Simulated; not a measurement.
Trend from Fe to Hs: ionisation energy by Delta-SCF between NIST ground configurations, and size. All-electron calculation, scalar-relativistic Kohn-Sham, PBEsol, spin-polarised, spherical densities, point nucleus; open shells are filled with parallel spins first (spin-orbit coupling, left out, can overturn this in heavy ions). Program: a radial shooting solver on a logarithmic mesh with Libxc functionals.

species      configuration  configuration of the ion  IE (eV)  NIST (eV)       kind  -e(HOMO) (eV)  outermost  <r> outermost (bohr)  r at 0.001 e/bohr^3 (bohr)
Fe            [Ar] 3d6 4s2              [Ar] 3d6 4s1    7.791      7.902       exp.     4.866 (4s)         4s                  3.10                        4.46
Ru            [Kr] 4d7 5s1                  [Kr] 4d7    7.810      7.361       exp.     3.855 (4d)         5s                  3.27                        4.46
Os       [Xe] 4f14 5d6 6s2         [Xe] 4f14 5d6 6s1    8.405      8.438       exp.     4.847 (5d)         6s                  3.09                        4.60
Hs       [Rn] 5f14 6d6 7s2         [Rn] 5f14 6d5 7s2    7.981        7.6  semi-emp.     3.888 (6d)         7s                  2.84                        4.60

Reference values: NIST Atomic Spectra Database (exp. = measured, semi-emp. = semi-empirical, theory = theoretical value adopted there). Open shells are spherical and high-spin; term and fine-structure splittings are not resolved. Spin-orbit splitting is averaged out at the scalar-relativistic level.

Timing: 8 timed runs behind this took 0.22 to 0.56 s of wall time each (median 0.36 s), on one thread (processor not recorded).
